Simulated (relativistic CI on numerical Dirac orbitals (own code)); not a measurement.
## Np5+: N4,5 absorption edge

Computed with this model: Dirac-Coulomb-Breit CI, separate exchange-only KLI orbitals for each configuration, model QED, valence Slater integrals scaled by 0.7, multiplet model of core-to-valence dipole absorption; configurations [Rn] 5f2 → [Kr] 4d9 4f14 5s2 5p6 5d10 5f3 6s2 6p6; 10 K; Lorentzian 3 eV and Gaussian 0.5 eV FWHM. Energies are those of the free ion, without screening or charge transfer. The branching ratio is the share of the lower-energy edge in the whole absorption, uncertain by about 0.02 where the edges overlap. S is read from ⟨S²⟩ = S(S + 1).

free ion: ground-state S = 0.92, centroid 789.22 eV, branching ratio 0.730. Peaks (eV, height): 777.5 (100), 821.0 (35).

The statistical ratio of this edge is 3/5 = 0.600. Values above it arise where the holes sit mainly in the j = l + 1/2 valence subshell or the ground state has high spin; values below it where core-valence Coulomb terms move weight to the upper edge, as in nearly empty shells. At deep edges of heavy elements the radial integrals of the two core levels differ, which raises the baseline.

Strongest unbroadened transitions for free ion:

```csv
Energy (eV),Relative strength
776.01,19.9
776.54,15.5
776.78,32.7
776.89,15.5
777.05,39.6
777.11,22.8
777.39,100.0
777.44,38.9
777.47,44.9
777.51,12.6
777.84,15.7
777.86,26.6
778.00,51.4
778.07,17.4
820.34,23.5
820.37,19.4
820.56,79.6
821.43,31.3
```
